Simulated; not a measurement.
`FC1C=N[SiH2]1`. Total charge 0; spin multiplicity 1.

```xyz
9

F    -0.852    1.621    0.942
C     0.079    0.858    0.274
C     0.535   -0.397    0.990
N     0.475   -1.424    0.225
Si   -0.399   -0.477   -1.012
H     0.928    1.498    0.010
H     0.903   -0.427    2.023
H     0.177   -0.457   -2.382
H    -1.845   -0.796   -1.069
```

(1) List the harmonic frequencies (cm⁻¹, unscaled) at PBE0-D4/def2-TZVP. (Best estimate.)

(2) Is this a minimum?

(3) Give the ideal-gas thermochemistry at 298.15 K and 1 bar (rigid rotor, harmonic oscillator; point group C1, symmetry number 1).

(4) And at 400, 500, 600, 800 and 1000 K?

Answers

(1) The program gave: 177, 273, 399, 555, 586, 649, 701, 785, 824, 903, 961, 1036, 1127, 1138, 1299, 1347, 1624, 2222, 2254, 3059, 3068.

(2) Yes, all 21 modes are real.

(3) Zero-point energy 149.5 kJ/mol; H(298) − E = 165.5 kJ/mol; entropy 304.5 J/(mol·K), of which translation 164.9, rotation 108.3, vibration 31.4; G(298) − E = 74.7 kJ/mol.

(4) 
```tsv
T (K)	H − E (kJ/mol)	S (J/mol/K)	G − E (kJ/mol)
400	175.2	332.6	42.2
500	186.7	358.1	7.7
600	199.7	381.7	-29.3
800	228.9	423.6	-110.0
1000	261.2	459.6	-198.4
```

Wall-clock times of runs on this molecule (9 atoms): PBE0-D4/def2-TZVP relaxation, 33 s; PBE0-D4/def2-TZVP vibrational analysis, 2.4 min. They ran on 2 threads of AMD EPYC 7B13. The hosts were shared, and the program was a development build.
